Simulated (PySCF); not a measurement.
## Removing the step error of a finite difference

System: CH4Cd (SMILES [CH3][CdH]), singlet, geometry from GFN2-xTB (such geometries of metal compounds can be far from the true shape) (core potentials on Cd). Level: PySCF with PBE0/def2-SVP, polarisability. Sums are taken with unrounded values, so a last digit can differ.

Second differences of the energy in a field along z gave a polarisability along z of 34.106 bohr³ at step 0.005 and 34.269 bohr³ at step 0.02 (atomic units).

Question: Extrapolate to zero step.

Answer: The leading error of a symmetric difference goes as h², so A(h) = A0 + c h². Then c = (34.269 - (34.106))/(0.02² - 0.005²) = 434 (atomic units) and A0 = 34.106 - c × 0.005² = 34.095 bohr³. The analytic value from the same program and level is 34.095 bohr³: the smaller step missed it by 0.011, the extrapolation by 0.000.
